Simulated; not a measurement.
Correlation energies from several functionals, in hartree. Species: Hs+ [Rn] 5f14 6d5 7s2; In+ [Kr] 4d10 5s2. All-electron calculation, non-relativistic Kohn-Sham, exchange-only B88, spin-polarised, spherical densities, point nucleus. Program: a radial shooting solver on a logarithmic mesh with Libxc functionals. Every spin shell is full or empty, so the densities are truly spherical. Functionals are evaluated on that one density, not self-consistently.

| functional | Hs+ | In+ |
|---|---|---|
| PW92 | -11.617 | -4.6138 |
| PZ | -11.628 | -4.6121 |
| Wigner | -5.7261 | -2.5710 |
| Chachiyo | -11.498 | -4.5528 |
| PBE | -7.0200 | -2.5663 |
| PBEsol | -7.8074 | -2.9058 |
| P86 | -7.8545 | -2.9100 |
| PW91 | -7.5057 | -2.7736 |
| AM05 | -11.019 | -4.2961 |
| revTPSS | -7.0629 | -2.6005 |
| r2SCAN | -7.0915 | -2.5838 |

Run times: of two timed runs behind this, the shorter took 0.3 s of wall time and the longer 0.44 s, on one thread (processor not recorded).
